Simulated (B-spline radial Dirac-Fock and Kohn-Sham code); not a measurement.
Core and valence levels of Rf⁶⁴⁺

System: rutherfordium as Rf⁶⁴⁺, [Kr] 4d4 (predicted ground configuration); nuclear rms radius 5.9532 fm (A = 267).

Input file task.json (cfg lists n, l and occupation; rrms is the nuclear radius in fm):

```json
{"items": [{
  "Z": 104,
  "q": 64,
  "cfg": [[1, 0, 2], [2, 0, 2], [2, 1, 6], [3, 0, 2], [3, 1, 6], [3, 2, 10], [4, 0, 2], [4, 1, 6], [4, 2, 4]],
  "A": 267,
  "rrms": 5.9532,
  "do": ["binding"]
}]}
```

Command: `python xray_run.py task.json out`

Calculated with an atomic code on a B-spline grid, using ΔSCF Dirac-Fock with Breit, self-energy and vacuum polarisation, finite nucleus, configuration average. No correlation. Energies are counted from the vacuum level.

All terms are in eV, carry their sign (relaxation lowers the binding energy) and add up to the binding energy; ⟨r⟩ is the mean radius of the orbital in the initial state.

| subshell | −ε (Koopmans) | relaxation | Breit | self-energy | vacuum polarisation | binding energy | ⟨r⟩ (bohr) |
| --- | --- | --- | --- | --- | --- | --- | --- |
| K | 161934.9 | -76.76 | -748.21 | -575.02 | 175.11 | 160710.0 | 0.011 |
| L1 | 35073.9 | -30.69 | -101.73 | -103.38 | 31.16 | 34869.3 | 0.046 |
| L2 | 34086.6 | -37.25 | -166.83 | -16.68 | 5.84 | 33871.6 | 0.037 |
| L3 | 26880.0 | -28.66 | -79.95 | -9.68 | -0.83 | 26760.9 | 0.049 |
| M1 | 11996.2 | -8.07 | -23.10 | -24.85 | 7.64 | 11947.8 | 0.120 |
| M2 | 11551.8 | -9.37 | -37.19 | -4.76 | 1.61 | 11502.1 | 0.112 |
| M3 | 9775.8 | -6.89 | -17.37 | -2.91 | -0.26 | 9748.3 | 0.132 |
| M4 | 9111.4 | -9.27 | -15.97 | 1.27 | -0.30 | 9087.2 | 0.113 |
| M5 | 8781.0 | -8.36 | -10.95 | 0.49 | -0.27 | 8761.9 | 0.119 |
| N1 | 5594.6 | -1.27 | -7.67 | -8.17 | 2.52 | 5580.0 | 0.243 |
| N2 | 5382.0 | -1.47 | -11.96 | -1.54 | 0.55 | 5367.6 | 0.238 |
| N3 | 4788.4 | -1.07 | -5.49 | -0.99 | -0.09 | 4780.8 | 0.268 |
| N4,5 | 4428.3 | -1.17 | -3.84 | 0.23 | -0.09 | 4423.5 | 0.262 |

For the deepest level, K (1s), the Breit terms make up -0.466 % of the binding energy, QED -0.249 % and orbital relaxation -0.048 %.

Spin-orbit splittings: 2p 7110.7 eV, 3p 1753.8 eV, 3d 325.3 eV, 4p 586.8 eV.

Going to the tabulated ground configuration of the next ion removes an electron from N4,5 (4d), computed at 4423.5 eV. NIST lists 4489 ± 24 eV as the ionisation energy of this species (theoretical), +65.54 eV from the computed value. Where a p, d or f shell is open in either ion the computed value averages over both j values and all terms, while the table refers to the lowest levels; that difference holds spin-orbit splitting (largest in heavy or highly charged ions), term energies where several electrons share open shells, and correlation, and it can reach 10 % or more.
